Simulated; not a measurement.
A nudged elastic band was laid between two geometries of CH5NSi2 (9 atoms, charge 0, multiplicity 1).

Computed with RKS PBE0-D4/def2-SVP.

```json
{"movable images": "9", "climbing image": "yes", "spring": "5.0 eV/Å²", "optimiser": "quadratic models (default)", "start path": "through a guess of the saddle point", "force threshold": "0.03 eV/Å", "iteration limit": "54", "end points": "relaxed"}
```

Initial state:

```xyz
9
Properties=species:S:1:pos:R:3
N 3.083 -1.428 0.249
Si 1.879 -0.470 -0.036
C 0.396 0.613 -0.343
Si -1.255 -0.136 0.236
H 0.354 0.818 -1.426
H 0.573 1.571 0.174
H -2.346 0.833 -0.074
H -1.491 -1.419 -0.485
H -1.193 -0.383 1.705
```

Final state:

```xyz
9
Properties=species:S:1:pos:R:3
N 3.165 -0.629 1.085
Si 1.910 -0.177 0.267
C 0.365 0.328 -0.641
Si -1.251 -0.113 0.261
H 0.387 -0.160 -1.630
H 0.417 1.418 -0.804
H -1.276 0.572 1.585
H -2.398 0.349 -0.575
H -1.319 -1.589 0.451
```

Task: What changes between the two ends?

Result: No bond is made or broken. The dihedral Si2–C3–Si4–H9 goes from 60 to -60°. The two ends are copies of one structure, up to a mirror image or an exchange of like atoms.

Task: What energy profile does the band end with?

Result: It converged. The highest image is number 5 of 0 to 10, 1.6 kcal/mol above the ends, which have the same energy within 2 meV. A vibrational analysis at the climbing image gives one clearly imaginary mode, 131i cm⁻¹: a first-order saddle point.

| image | path coordinate (Å) | energy (kcal/mol) | dihedral Si2–C3–Si4–H9 (°) |
| --- | --- | --- | --- |
| 0 | 0.00 | 0.0 | 60 |
| 1 | 0.41 | 0.2 | 48 |
| 2 | 0.83 | 0.6 | 36 |
| 3 | 1.24 | 1.1 | 24 |
| 4 | 1.65 | 1.5 | 12 |
| 5 | 2.06 | 1.6 | 0 |
| 6 | 2.47 | 1.5 | -13 |
| 7 | 2.88 | 1.1 | -25 |
| 8 | 3.28 | 0.5 | -37 |
| 9 | 3.69 | 0.2 | -48 |
| 10 | 4.10 | 0.0 | -60 |

Task: What is the geometry of the highest image?

Result: 
```xyz
9
Properties=species:S:1:pos:R:3
N 3.176 -0.956 0.844
Si 1.911 -0.329 0.171
C 0.374 0.396 -0.589
Si -1.259 -0.080 0.287
H 0.347 0.070 -1.642
H 0.498 1.492 -0.589
H -1.923 1.167 0.765
H -2.137 -0.783 -0.692
H -0.987 -0.977 1.447
```

Task: What are the harmonic wavenumbers there?

Result: 131i, 95, 139, 216, 518, 541, 700, 704, 742, 930, 937, 944, 980, 1037, 1299, 1361, 2245, 2255, 2258, 3080, 3151 cm⁻¹.

The band took 20 iterations and of the order of 9 core-minutes.

Run time: 9.4 min on 1 thread of Arm Neoverse V2, on a shared host, peak memory 0.17 GiB.
